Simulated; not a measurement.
Reaction (cleavage of the Si–Al bond): `CO[SiH2][AlH][CH3]` + CH₃OH → `CO[SiH2]OC` + `[CH3][AlH2]`

Calculated with an electronic-structure code (gas phase, PBE0-D4/def2-TZVP geometries, no zero-point term in ΔE). CCSD(T)/CBS adds triple-zeta CCSD(T) − MP2 to the extrapolated MP2 energy (def2 sets, frozen cores). This one scheme is used for every species. Functionals use def2-TZVPP. B3LYP here is the variant with VWN-RPA as its local correlation; programs differ in this. One conformer a species, not always the lowest.

```tsv
level	ΔE (kcal/mol)	difference from CCSD(T)/CBS
PBE-D4	-23.2	5.9
r2SCAN-D4	-28.2	0.9
B3LYP-D4	-29.2	-0.1
ωB97X-V	-29.1	0.0
ωB97M-V	-30.7	-1.6
B2PLYP	-30.5	-1.4
PBE0	-25.1	4.0
B3LYP	-29.2	-0.1
MP2/def2-TZVPP	-31.4	-2.3
SCS-MP2/def2-TZVPP	-31.9	-2.8
CCSD(T)/def2-TZVPP	-29.2	-0.1
HF/def2-QZVPP	-34.8	-5.7
MP2/def2-QZVPP	-31.5	-2.4
SCS-MP2/def2-QZVPP	-31.9	-2.8
MP2/CBS(def2)	-31.2	-2.1
CCSD/CBS(def2)	-29.7	-0.6
CCSD(T)/CBS	-29.1	0
```

Largest T1 diagnostic among the species: 0.011.

In def2-TZVPP, CCSD(T) changes the Hartree–Fock value by +5.2 kcal/mol (the triples alone add +0.6 kcal/mol) and MP2 changes it by +3.0 kcal/mol. From PBE to PBE0 (25 % exact exchange), in def2-TZVPP and without D4, ΔE moves by −1.8 kcal/mol.

CCSD(T)/CBS has its own doubt, a few kJ/mol and more with outer-core shells, so smaller differences from it don't rank the levels.

Wall-clock times of runs on species here (6 to 14 atoms): PBE-D4/def2-TZVPP single point (4 runs), 1.3 to 4 s each on 2 to 4 threads; CCSD(T)/def2-QZVPP single point (2 runs), 87 s to 6.2 min each on 2 threads. They ran on Arm Neoverse V1 or Intel Xeon Platinum 8259CL (where recorded). Some hosts were shared with other jobs. The program was a development build.
